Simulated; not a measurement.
The numbers below are computed, except where a source is named.
Cm XXVII, 70 electrons, occupied as [Xe] 4f14 5d2.

Code: a radial shooting solver on a logarithmic mesh with Libxc functionals. Model: non-relativistic Kohn-Sham, TPSS, spin-polarised, spherical densities, point nucleus; open shells are filled with parallel spins first (spin-orbit coupling, left out, can overturn this in heavy ions); meta-GGA in the generalised Kohn-Sham scheme; relativity is left out, which matters for an element this heavy.

Energy parts (hartree):
part                       energy
total                 -28133.1325
kinetic                28128.8049
electron-nucleus      -64977.3072
Hartree                 9154.4255
exchange-correlation    -439.0557

Orbitals (lengths in bohr, moments of r in powers of bohr):
orbital  occ.  eigenvalue (hartree)      <r^2>
1s up       1             -4060.029  0.0003311
1s down     1             -4060.029  0.0003311
2s up       1             -730.7027   0.005066
2s down     1             -730.6759   0.005066
2p up       3             -708.6292   0.003717
2p down     3             -708.6093   0.003717
3s up       1             -204.8324    0.03027
3s down     1             -204.8230    0.03027
3p up       3             -193.9837    0.02756
3p down     3             -193.9739    0.02756
3d up       5             -173.8231    0.02076
3d down     5             -173.8045    0.02076
4s up       1             -70.27952     0.1324
4s down     1             -70.26796     0.1324
4p up       3             -65.17631     0.1321
4p down     3             -65.16120     0.1320
4d up       5             -55.68251     0.1289
4d down     5             -55.65951     0.1288
4f up       7             -42.52247     0.1160
4f down     7             -42.49592     0.1158
5s up       1             -31.98004     0.4810
5s down     1             -31.83614     0.4806
5p up       3             -29.78573     0.5035
5p down     3             -29.64137     0.5034
5d up       2             -25.82373     0.5522
5d down     0             -25.68156     0.5529
6s up       0             -18.26181      1.350
6s down     0             -18.20360      1.353
6p up       0             -17.22270      1.432
6p down     0             -17.16664      1.435

The highest occupied level is 5d up at -702.70 eV. For comparison, the ionisation energy in NIST's Atomic Spectra Database is 723 eV (theoretical). In exact Kohn-Sham theory the highest level is minus the ionisation energy, but local and semilocal functionals leave it too shallow, through self-interaction and a potential that decays too fast; potentials with the right tail come closer. Summed over all electrons, <r^2> = 9.522 bohr^2, which gives a Langevin (diamagnetic) susceptibility term of -7.54 x 10^-6 cm^3/mol. Virial ratio -V/T = 2.00015. The electron density at the nucleus is 6.398e+05 e/bohr^3.

Run time: the calculation behind this took 0.2 s of wall time on one thread (processor not recorded).
